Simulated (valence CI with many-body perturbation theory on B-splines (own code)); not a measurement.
## Missing levels of Bk XC

Method: configuration interaction combined with many-body perturbation theory (CI+MBPT): six valence electrons over a frozen Dirac-Fock core [He], radial functions for each j: 9 s, 9 p, 8 d, 6 f, 3 g, 1 h, with the one-electron correlation potential Σ1 (screened to all orders), the two-electron term Σ2, the three-electron term Σ3, Breit, model QED; selected single and double excitations, second order for the rest, scaled by the run's own slope (own B-spline code, finite nucleus).

No measured spectrum was set against this ion. As an estimate, large intervals hold to a few tenths of a per cent, small ones and those within an open d or f shell to about a per cent. Among the levels kept, up to 1800 cm⁻¹ of a level comes from second order outside the variational space, and about a tenth of that is noise between levels of different J, which matters for small intervals.

```tsv
Level	E (× 10³ cm⁻¹)
(2s^2 2p1/2^2 2p3/2^2) J=2	0.00
(2s^2 2p1/2^2 2p3/2^2) J=0	?
(2s^2 2p1/2 2p3/2^3) J=1	41485
(2s^2 2p1/2 2p3/2^3) J=2	?
(2s 2p1/2^2 2p3/2^3) J=2	46609
(2s 2p1/2^2 2p3/2^3) J=1	?
(2s^2 2p3/2^4) J=0	83605
(2s 2p1/2 2p3/2^4) J=0	?
(2s 2p1/2 2p3/2^4) J=1	88658
(2p1/2^2 2p3/2^4) J=0	94680
(2s^2 2p1/2^2 2p3/2 3s) J=2	118340
(2s^2 2p1/2^2 2p3/2 3s) J=1	118440
(2s^2 2p1/2^2 2p3/2 3p1/2) J=2	119890
(2s^2 2p1/2^2 2p3/2 3p1/2) J=1	119890
(2s^2 2p1/2^2 2p3/2 3p3/2) J=3	131860
(2s^2 2p1/2^2 2p3/2 3p3/2) J=1	131870
(2s^2 2p1/2^2 2p3/2 3p3/2) J=2	132210
(2s^2 2p1/2^2 2p3/2 3p3/2) J=0	?
(2s^2 2p1/2^2 2p3/2 3d3/2) J=2	133220
(2s^2 2p1/2^2 2p3/2 3d3/2) J=3	?
```

Levels are named by their leading jj configuration (3d3/2^4 stands for four electrons in 3d with j = 3/2), which in mixed levels can hold well under half, so a name can repeat and another be missing.

Question: The levels stand in rising order. What does the calculation give for the missing energies?

Answer: (2s^2 2p1/2^2 2p3/2^2) J=0 750.48; (2s^2 2p1/2 2p3/2^3) J=2 41612; (2s 2p1/2^2 2p3/2^3) J=1 47636; (2s 2p1/2 2p3/2^4) J=0 88305; (2s^2 2p1/2^2 2p3/2 3p3/2) J=0 132530; (2s^2 2p1/2^2 2p3/2 3d3/2) J=3 133300.

The run behind this needed 4.7 min of wall time on one thread of Intel Xeon at 2.3 GHz. The host was shared, so the time is rough.
